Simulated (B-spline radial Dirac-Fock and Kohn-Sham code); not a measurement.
# Cm²⁺: L3-M45M45 lines in intermediate coupling

System: Cm²⁺ in the configuration [Rn] 5f8.

Input of the calculation (task.json; shells as n, l, electrons):

```json
{"items": [{
  "Z": 96,
  "q": 2,
  "cfg": [[1, 0, 2], [2, 0, 2], [2, 1, 6], [3, 0, 2], [3, 1, 6], [3, 2, 10], [4, 0, 2], [4, 1, 6], [4, 2, 10], [4, 3, 14], [5, 0, 2], [5, 1, 6], [5, 2, 10], [5, 3, 8], [6, 0, 2], [6, 1, 6]],
  "A": 247,
  "rrms": 5.8153,
  "do": ["binding", "quiet", "double"]
}]}
```

Run with: `python xray_run.py task.json out`

Level of theory: Dirac-Fock energy differences between relaxed states, corrected for Breit and QED terms; a radial B-spline solver. The two-hole levels come from diagonalising the Coulomb interaction among the jj configurations; intensities are independent-particle Coulomb rates. Kinetic energies are from the vacuum level. Correlation energy is missing from these numbers. Open outer shells are spectators and are not coupled to the holes.

```
kinetic energy (eV)  J  leading jj holes (weight)  leading LS term (weight)
            10364.3  0                M4M4 (1.00)                ³P0 (0.55)
            10396.3  2                M4M4 (1.00)                ³F2 (0.64)
            10599.9  4                M4M5 (1.00)                ¹G4 (0.83)
            10601.0  1                M4M5 (1.00)                ³P1 (1.00)
            10607.1  2                M4M5 (1.00)                ³P2 (0.51)
            10620.2  3                M4M5 (1.00)                ³F3 (1.00)
            10794.0  0                M5M5 (1.00)                ¹S0 (0.55)
            10821.4  2                M5M5 (1.00)                ¹D2 (0.49)
            10832.8  4                M5M5 (1.00)                ³F4 (0.83)
```

The intensity is shared as follows: 10599.9 eV 47.2 %, 10832.8 eV 25.7 %, 10620.2 eV 8.0 %, 10821.4 eV 7.8 %, 10607.1 eV 6.1 %, 10396.3 eV 2.7 %, 10794.0 eV 1.5 %, 10364.3 eV 0.5 %, 10601.0 eV 0.5 %.

The strongest line, by its leading LS label ¹G4, lies at 10599.9 eV. The mean weight of the leading component is 1.00 in jj and 0.71 in LS coupling, so jj labels describe these levels better.

Run: 73 s of CPU time on 1 thread of Neoverse-V1 (shared host), peak memory 0.66 GiB.
